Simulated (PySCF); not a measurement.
Intended: H$_{5}$InO$_{3}$ (SMILES O.[OH][InH][OH]), singlet, geometry from GFN2-xTB (such geometries of metal compounds can be far from the true shape) (all electrons, no relativity), CASSCF(8,6)/STO-3G (PySCF).

Here is a job for PySCF.
```python
from pyscf import gto, scf, mcscf
import numpy

mol = gto.M(
    atom='''
In    0.34537210   -0.16310239   -0.16856904
H     1.38512798   -1.37089507   -0.65964208
O     0.56593430    0.84862428    1.50593481
H     1.41627780    1.22711990    1.70948059
O    -0.87769675    0.78237312   -1.38774104
H    -0.53561440    1.13754360   -2.20297565
O    -1.64562167   -0.72100929    0.83749472
H    -2.10650215   -0.15650139    0.19918561
H    -1.42344903   -0.12515469    1.56832653
''',
    basis='sto-3g',
    verbose=4,
)

mf = scf.RHF(mol)
mf.kernel()
mc = mcscf.CASSCF(mf, 48, 8)
mc.fix_spin_(ss=0.0)
mc.kernel()
occ = numpy.linalg.eigvalsh(mc.fcisolver.make_rdm1(mc.ci, mc.ncas, mc.nelecas))[::-1]
ss = mc.fcisolver.spin_square(mc.ci, mc.ncas, mc.nelecas)[0]
print('natural occupations', occ.round(4), ' <S^2>', round(ss, 4))
```

It wrote (shortened):

```

******** <class 'pyscf.scf.hf.RHF'> ********
method = RHF
initial guess = minao
damping factor = 0
level_shift factor = 0
DIIS = <class 'pyscf.scf.diis.CDIIS'>
diis_start_cycle = 1
diis_space = 8
diis_damp = 0
SCF conv_tol = 1e-09
SCF conv_tol_grad = None
SCF max_cycles = 50
direct_scf = True
direct_scf_tol = 1e-13
Set gradient conv threshold to 3.16228e-05
Initial guess from minao.
init E= -5891.83587736004
  HOMO = -0.654171774546907  LUMO = -0.20953236433642  gap/eV = 12.09925
cycle= 1 E= -5907.09964108133  delta_E= -15.3  |g|= 0.719  |ddm|= 3.39
  HOMO = -0.100677560040163  LUMO = 0.380133721328819  gap/eV = 13.08354
cycle= 2 E= -5907.29965878463  delta_E= -0.2  |g|= 0.164  |ddm|= 1.27
  HOMO = -0.253781410070134  LUMO = 0.344123707184943  gap/eV = 16.26983
cycle= 3 E= -5907.31197177433  delta_E= -0.0123  |g|= 0.0407  |ddm|= 0.312
  HOMO = -0.253575466949312  LUMO = 0.331435513685135  gap/eV = 15.91896
cycle= 4 E= -5907.3129059146  delta_E= -0.000934  |g|= 0.00732  |ddm|= 0.0866
  HOMO = -0.255064413242135  LUMO = 0.331105078555008  gap/eV = 15.95048
cycle= 5 E= -5907.31294388416  delta_E= -3.8e-05  |g|= 0.00165  |ddm|= 0.0188
  HOMO = -0.254983556251688  LUMO = 0.331072473468104  gap/eV = 15.94740
cycle= 6 E= -5907.31294620174  delta_E= -2.32e-06  |g|= 0.000567  |ddm|= 0.00463
  HOMO = -0.255001350167232  LUMO = 0.331102810154678  gap/eV = 15.94871
cycle= 7 E= -5907.31294648746  delta_E= -2.86e-07  |g|= 9.58e-05  |ddm|= 0.002
  HOMO = -0.254991628549586  LUMO = 0.331106004654701  gap/eV = 15.94853
cycle= 8 E= -5907.31294649741  delta_E= -9.96e-09  |g|= 2.05e-05  |ddm|= 0.000376
  HOMO = -0.254989740961619  LUMO = 0.331107642349191  gap/eV = 15.94852
cycle= 9 E= -5907.31294649789  delta_E= -4.74e-10  |g|= 4.19e-06  |ddm|= 9.09e-05
  HOMO = -0.254989374999749  LUMO = 0.331107499691593  gap/eV = 15.94851
Extra cycle  E= -5907.31294649788  delta_E= 1.82e-12  |g|= 1.99e-06  |ddm|= 1.07e-05
converged SCF energy = -5907.31294649788
Traceback (most recent call last):
  File "input.py", line 24, in <module>
  File "site-packages/pyscf/mcscf/mc1step.py", line 870, in kernel
  File "site-packages/pyscf/mcscf/casci.py", line 878, in check_sanity
AssertionError
```

Q: Diagnose this run.

A: The active space reaches past the basis. The run stops with an error: `AssertionError`. Mend: 6 orbitals.
```diff
 mf.kernel()
-mc = mcscf.CASSCF(mf, 48, 8)
+mc = mcscf.CASSCF(mf, 6, 8)
 mc.fix_spin_(ss=0.0)
```
The mended run converges to -5907.34327 Eh.
